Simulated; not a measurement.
Species: the berkelium ion Bk0.2+. Configuration: [Hg] 5f9 6p(1/2: 2, 3/2: 3.8) 7s2 (fractional occupations, a model configuration). All-electron calculation, Dirac Kohn-Sham, PBE, spin-unpolarised, spherical densities, finite nucleus; open shells fill j = l - 1/2 first; Fermi nuclear charge, rms radius 5.82 fm (estimated from 0.836 A^(1/3) + 0.57 fm). Program: a radial shooting solver on a logarithmic mesh with Libxc functionals.

X-ray form factor f0, the Fourier transform of the density (f0(0) = 96.8):

| sin(theta)/lambda (1/angstrom) | f0 (electrons) |
|---|---|
| 0.05 | 95.265 |
| 0.1 | 91.560 |
| 0.15 | 87.037 |
| 0.2 | 82.315 |
| 0.25 | 77.618 |
| 0.3 | 73.105 |
| 0.4 | 65.054 |
| 0.5 | 58.425 |
| 0.6 | 52.951 |
| 0.8 | 44.363 |
| 1 | 37.895 |
| 1.25 | 31.655 |
| 1.5 | 26.639 |
| 2 | 19.329 |

Cost: the calculation behind this took 0.2 s of wall time on one thread (processor not recorded).
